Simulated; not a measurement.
One change: `N[SiH2][Al]([OH])[Cl]` becomes `C[CH2][Al]([OH])[Cl]`.

PBE0-D4/def2-TZVP geometries, multiplicity 1. Each molecule was computed in one conformer, which needn't be the lowest.

| property | `N[SiH2][Al]([OH])[Cl]` |
| --- | --- |
| HOMO energy (ωB97M-V/def2-TZVPP) / eV | -9.05 |
| HOMO–LUMO gap (PBE0/def2-TZVPP) / eV | 5.80 |
| HOMO energy (PBE0/def2-TZVPP) / eV | -6.96 |
| size of the dipole moment (PBE/def2-TZVPP) / D | 0.61 |
| HOMO–LUMO gap (B3LYP/def2-TZVPP) / eV | 5.43 |
| HOMO energy (B3LYP/def2-TZVPP) / eV | -6.76 |

Task: Give the same properties after the change, and the shifts. (Estimate.)

Result: The calculation gave: 
```json
{"property": "HOMO energy (ωB97M-V/def2-TZVPP) / eV", "`C[CH2][Al]([OH])[Cl]`": "-10.36", "shift": "-1.31"}
{"property": "HOMO–LUMO gap (PBE0/def2-TZVPP) / eV", "`C[CH2][Al]([OH])[Cl]`": "7.88", "shift": "2.08"}
{"property": "HOMO energy (PBE0/def2-TZVPP) / eV", "`C[CH2][Al]([OH])[Cl]`": "-8.13", "shift": "-1.17"}
{"property": "size of the dipole moment (PBE/def2-TZVPP) / D", "`C[CH2][Al]([OH])[Cl]`": "0.79", "shift": "0.18"}
{"property": "HOMO–LUMO gap (B3LYP/def2-TZVPP) / eV", "`C[CH2][Al]([OH])[Cl]`": "7.37", "shift": "1.94"}
{"property": "HOMO energy (B3LYP/def2-TZVPP) / eV", "`C[CH2][Al]([OH])[Cl]`": "-7.92", "shift": "-1.16"}
```

With PBE0 the HOMO falls by 1.17 eV and the LUMO rises by 0.90 eV, so the gap widens by about 2.07 eV. PBE moves the HOMO by -1.10 eV and ωB97M-V by -1.31 eV. Dipoles are sizes alone; their direction can turn.

B3LYP here is the variant with VWN-RPA as its local correlation; programs differ in this.

Positive LUMOs are unbound, so they and the gaps depend on the basis.

Wall times of runs on species here (10 to 11 atoms): PBE0-D4/def2-TZVPP single point (2 runs), 3 to 5.5 s each; B97M-V/def2-TZVPP single point, 9 s; wB97M-V/def2-TZVPP single point (2 runs), 11 to 20 s each; PBE0-D4/def2-TZVP relaxation (2 runs), 57 to 62 s each; PBE0-D4/def2-TZVP vibrational analysis, 2.5 min. They ran on 4 threads of Arm Neoverse N1 or Arm Neoverse V2. The hosts were shared, so the times are rough. The program was a development build.
